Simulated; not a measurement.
`OBS[SiH3]` + `FCCl` → `OBC(F)Cl` + `[SiH3]S`  (formal exchange of groups at a B–S bond)

Gas-phase electronic energies from the program, PBE0-D4/def2-TZVP geometries. CCSD(T)/CBS is the MP2 limit (def2-TZVPP, def2-QZVPP) plus CCSD(T) − MP2 in def2-TZVPP, frozen cores. This one scheme is used for every species. DFT in def2-TZVPP. One conformer a species, not always the lowest.

`OBS[SiH3]`:

```xyz
9

O     0.262    1.703   -0.895
B     0.908    1.424    0.251
S     0.763   -0.090    1.263
Si   -0.563   -1.356    0.166
H    -0.359    1.024   -1.184
H     1.661    2.240    0.687
H     0.184   -2.409   -0.563
H    -1.334   -0.559   -0.834
H    -1.521   -1.978    1.110
```

`FCCl`:

```xyz
5

F     0.161   -0.934   -0.972
C    -0.118    0.028   -0.060
Cl    1.187    0.153    1.124
H    -1.029   -0.237    0.475
H    -0.201    0.989   -0.566
```

`OBC(F)Cl`:

```xyz
8

O    -1.363   -0.830   -0.654
B    -0.770    0.295   -0.234
C     0.664    0.213    0.445
F     1.026   -1.089    0.700
Cl    1.787    0.902   -0.761
H    -0.839   -1.619   -0.467
H    -1.316    1.344   -0.390
H     0.809    0.786    1.362
```

`[SiH3]S`:

```xyz
6

Si   -0.319    0.026    0.420
S     0.789    0.757   -1.256
H    -1.341   -0.969    0.008
H    -0.980    1.224    0.989
H     0.570   -0.593    1.435
H     1.282   -0.446   -1.596
```

```tsv
level	ΔE (kJ/mol)	difference from CCSD(T)/CBS
revPBE-D4	65.7	5.1
r2SCANh-D4	63.6	3.0
r2SCAN0-D4	63.8	3.2
ωB97M-V	56.8	-3.8
PBE	63.9	3.3
PBE0	63.8	3.2
r2SCAN0	63.4	2.8
BHLYP	57.6	-3.0
LC-ωPBE	58.7	-1.9
HF/def2-QZVPP	55.9	-4.7
CCSD(T)/CBS	60.6	0
```

Largest T1 diagnostic among the species: 0.014.

In def2-TZVPP, CCSD(T) changes the Hartree–Fock value by +3.8 kJ/mol (the triples alone add +2.3 kJ/mol) and MP2 changes it by +9.3 kJ/mol. Leaving LDA and LC-ωPBE aside and taking each functional with its dispersion term where it has one, the values, not all of them listed here, spread over 9.6 kJ/mol, from CAM-B3LYP-D4 to revPBE-D4.

CCSD(T)/CBS has its own doubt, a few kJ/mol and more with outer-core shells, so smaller differences from it don't rank the levels.

Wall times of runs on species here (5 to 9 atoms): revPBE-D4/def2-TZVPP single point (4 runs), 0.55 to 2.5 s each on 2 to 4 threads; PBE0-D4/def2-TZVPP single point (4 runs), 0.6 to 3.6 s each on 2 to 4 threads; r2SCANh-D4/def2-TZVPP single point (4 runs), 1.4 to 6.5 s each on 2 to 4 threads; B97M-V/def2-TZVPP single point (4 runs), 2.2 to 12 s each on 2 to 4 threads; CCSD(T)/def2-QZVPP single point, 20 s on 4 threads; PBE0-D4/def2-TZVP vibrational analysis (4 runs), 9.5 s to 2.3 min each on 2 to 4 threads. They ran on Arm Neoverse V1 or Arm Neoverse V2 (where recorded). Some hosts were shared with other jobs. The program was a development build.
